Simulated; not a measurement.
All-electron atom: Ds XXXII in [Xe] 4f14 5d(3/2: 4, 5/2: 5) 5f(5/2: 2, 7/2: 0) (not the ground configuration).

Method: Dirac Kohn-Sham, BLYP, spin-unpolarised, spherical densities, finite nucleus; Fermi nuclear charge, rms radius 6.05 fm (estimated from 0.836 A^(1/3) + 0.57 fm); computed with a radial shooting solver on a logarithmic mesh with Libxc functionals.

Energy parts (Ry):
| part | energy |
|---|---|
| total | -89315.6592 |
| kinetic | 125228.1454 |
| electron-nucleus | -239873.8246 |
| Hartree | 26612.2064 |
| exchange-correlation | -1282.1863 |

Orbitals (lengths in bohr, moments of r in powers of bohr; <r^-3> diverges for s and p1/2; r(max) is where P^2 peaks; r(90%) holds 90 % of the orbital's charge):
| orbital | occ. | eigenvalue (Ry) | <r^-3> | r(90%) | <r^2> | r(max) | small-component weight |
|---|---|---|---|---|---|---|---|
| 1s1/2 | 2 | -13458.24 | - | 0.0193 | 0.0001503 | 0.005544 | 1.96e-01 |
| 2s1/2 | 2 | -2762.509 | - | 0.0673 | 0.002141 | 0.03588 | 4.83e-02 |
| 2p1/2 | 2 | -2692.240 | - | 0.0569 | 0.001388 | 0.02367 | 4.89e-02 |
| 2p3/2 | 4 | -1972.949 | 69100 | 0.0743 | 0.002537 | 0.03533 | 3.74e-02 |
| 3s1/2 | 2 | -784.1917 | - | 0.164 | 0.01410 | 0.1030 | 1.70e-02 |
| 3p1/2 | 2 | -749.7241 | - | 0.156 | 0.01233 | 0.09381 | 1.70e-02 |
| 3p3/2 | 4 | -576.3874 | 18650 | 0.188 | 0.01828 | 0.1164 | 1.36e-02 |
| 3d3/2 | 4 | -522.0371 | 3373 | 0.166 | 0.01340 | 0.08813 | 1.35e-02 |
| 3d5/2 | 6 | -491.7145 | 2281 | 0.174 | 0.01491 | 0.09370 | 1.28e-02 |
| 4s1/2 | 2 | -266.9269 | - | 0.338 | 0.06312 | 0.2277 | 6.62e-03 |
| 4p1/2 | 2 | -250.1390 | - | 0.336 | 0.06125 | 0.2219 | 6.55e-03 |
| 4p3/2 | 4 | -200.6587 | 5480 | 0.394 | 0.08499 | 0.2632 | 5.24e-03 |
| 4d3/2 | 4 | -174.4145 | 969.9 | 0.390 | 0.08064 | 0.2490 | 5.01e-03 |
| 4d5/2 | 6 | -166.2110 | 633.3 | 0.406 | 0.08736 | 0.2596 | 4.74e-03 |
| 4f5/2 | 6 | -131.9138 | 172.5 | 0.387 | 0.07453 | 0.2121 | 4.40e-03 |
| 4f7/2 | 8 | -129.4907 | 156.9 | 0.393 | 0.07743 | 0.2166 | 4.29e-03 |
| 5s1/2 | 2 | -112.4117 | - | 0.642 | 0.2344 | 0.4499 | 2.62e-03 |
| 5p1/2 | 2 | -104.8211 | - | 0.654 | 0.2412 | 0.4534 | 2.53e-03 |
| 5p3/2 | 4 | -89.53905 | 1736 | 0.748 | 0.3184 | 0.5249 | 2.07e-03 |
| 5d3/2 | 4 | -78.08171 | 292.0 | 0.782 | 0.3420 | 0.5369 | 1.89e-03 |
| 5d5/2 | 5 | -75.64051 | 191.0 | 0.807 | 0.3643 | 0.5555 | 1.81e-03 |
| 5f5/2 | 2 | -61.59386 | 46.40 | 0.866 | 0.4066 | 0.5716 | 1.53e-03 |
| 5f7/2 | 0 | -60.94782 | 42.31 | 0.876 | 0.4171 | 0.5798 | 1.50e-03 |

The highest occupied level is 5f5/2 at -838.03 eV. The electron density at the nucleus is 2.917e+07 e/bohr^3. The density falls to 0.001 e/bohr^3 at r = 1.43 bohr. Summed over all electrons, <r^2> = 9.016 bohr^2, which gives a Langevin (diamagnetic) susceptibility term of -7.14 x 10^-6 cm^3/mol.

Cost: the run behind this needed 0.48 s (wall time) on one thread (processor not recorded).
